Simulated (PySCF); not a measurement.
di-tert-butyl telluride (C₈H₁₈Te), SMILES [Te](C(C)(C)C)C(C)(C)C.

Geometry: B3LYP-D3(BJ)/def2-SVP. The def2 effective core potentials stand for the cores of Te; spin–orbit coupling is left out.

Level of theory: TDA-LC-ωPBE/def2-SVP (PySCF).

Vertical excitations. The molecule is in vacuum. State labels are in the subgroup C2.

Computed UV-visible absorptions:
```csv
state,symmetry,energy (eV),λ (nm),f,main pairs
S1,A,4.06,305,0.000,HOMO→LUMO 98 %
S2,B,4.91,252,0.005,HOMO→LUMO+1 97 %
S3,B,6.53,190,0.107,"HOMO−1→LUMO 82 %, HOMO−2→LUMO+1 14 %"
S4,A,6.91,179,0.025,"HOMO−1→LUMO+1 66 %, HOMO−2→LUMO 31 %"
S5,B,7.67,162,0.942,HOMO−2→LUMO+1 78 %
S6,A,7.72,161,0.300,"HOMO−2→LUMO 60 %, HOMO−1→LUMO+1 28 %"
T1,A,3.43,362,0,HOMO→LUMO 97 %
T2,B,3.93,316,0,HOMO→LUMO+1 97 %
```
Triplets are in the Tamm–Dancoff approximation.
Roots above 7.2 eV, the ΔSCF ionisation energy, lie in the ionisation continuum and depend on the basis.
